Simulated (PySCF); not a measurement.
# NQR parameters of trans-RuH2(CO)4, C₄H₂O₄Ru

Cartesian coordinates in Å; atom numbers follow the order of the lines, from 1:
```xyz
11

Ru    0.0085   -0.0070    0.0029
H     0.0286   -0.0049    1.6695
H    -0.0117   -0.0076   -1.6635
C     1.9427   -0.0200   -0.0363
O     3.0795   -0.0289   -0.0643
C    -1.9264    0.0036    0.0092
O    -3.0635    0.0081    0.0072
C     0.0211    1.9276    0.0163
O     0.0300    3.0647    0.0281
C    -0.0024   -1.9419    0.0222
O    -0.0083   -3.0790    0.0395
```

[PySCF 2.14 with density-fitted X2C routines: field gradients with picture change; PBE0/pcSseg-1 (x2c-TZVPall-2c with s functions decontracted on Ru), two-component X2C with spin–orbit coupling (screened-nuclear two-electron part), no solvent, Gaussian nuclear model, structure from PBE0-D3(BJ)/def2-SVP]

Quadrupole moments (barn): 17O -0.02558.

Q: Give Vzz, the asymmetry η and eQq/h.

A: 
```tsv
nucleus	atoms	Vzz (au)	η	eQq/h (MHz)
17O	O5/O7/O9/O11	0.315	0.74	-1.89
```

Q: What do the heavy atoms' gradients become without picture change?

A: 
```
atoms  with picture change  without
  Ru1               -2.174   -2.147
```

Vzz in au. Without picture change the untransformed operator acts on decoupled orbitals, whose amplitude near the nucleus is too large, though p and d parts of opposite sign can make the total fall.

Time and hardware: the PySCF run behind this (11 atoms in its input) took 5.2 min on one thread of Arm Neoverse V2, with a peak memory of 1.6 GiB. The host was shared with other jobs.
